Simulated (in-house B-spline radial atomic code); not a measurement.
**Rf⁷⁺: [Rn] 5f11**

Level of theory: Dirac-Kohn-Sham B3LYP, spherical fractional occupations, Fermi nucleus of rms radius 5.95324 fm; calculated with an all-electron radial atomic-structure program (B-spline basis).

Z_r = [3n² - l(l+1)]/(2<r>); Z_e = n√(-2ε); the last column is Slater's effective charge. Values are occupation-weighted means over j. An effective charge above Z reflects the relativistic contraction of the inner shells.

```csv
shell,electrons,ε (eV),<r> (bohr),Z_r,Z_e,Slater
1s,2,-157420,0.01125,133.37,107.56,103.70
2s,2,-31012,0.04625,129.72,95.49,99.85
2p,6,-25292,0.04464,112.02,86.23,99.85
3s,2,-8222.4,0.1214,111.21,73.75,92.75
3p,6,-6644.4,0.1273,98.20,66.30,92.75
3d,10,-5200.9,0.1187,88.45,58.65,82.85
4s,2,-2327.8,0.2612,91.88,52.32,76.25
4p,6,-1804.7,0.2841,80.94,46.07,76.25
4d,10,-1272.6,0.2969,70.74,38.69,64.85
4f,14,-798.76,0.2854,63.07,30.65,53.45
5s,2,-635.1,0.5257,71.34,34.16,46.35
5p,6,-461.32,0.5926,61.60,29.11,46.35
5d,10,-277,0.6831,50.51,22.56,32.85
6s,2,-174.7,1.098,49.16,21.50,16.90
6p,6,-127.07,1.308,40.52,18.34,16.90
5f,11,-117.67,0.8681,36.29,14.70,22.50
```

The least bound orbital is 5f7/2 at -116.2 eV, while the most diffuse is 6p3/2 (<r> = 1.372 bohr against 0.8761 bohr): energy order and size order differ.

Spin-orbit splittings of the orbital energies (j = l + 1/2 above j = l - 1/2 when positive): 2p 7193 eV, 3p 1712 eV, 3d 317.7 eV, 4p 474.2 eV, 4d 82.14 eV, 4f 23.29 eV, 5p 127.8 eV, 5d 19.03 eV, 6p 25.96 eV, 5f 3.423 eV.

For the 1s electron the small component carries 17.1 % of the norm, the zero-frequency Breit interaction raises the level by 794.5 eV, self-energy by 590.5 eV, and vacuum polarisation lowers it by 179.9 eV.

Caution: exact exchange at fractional occupations of open shells leaves self-interaction of up to several eV.

Run time: the calculation behind this took 3.1 s of wall time on one thread (processor not recorded).
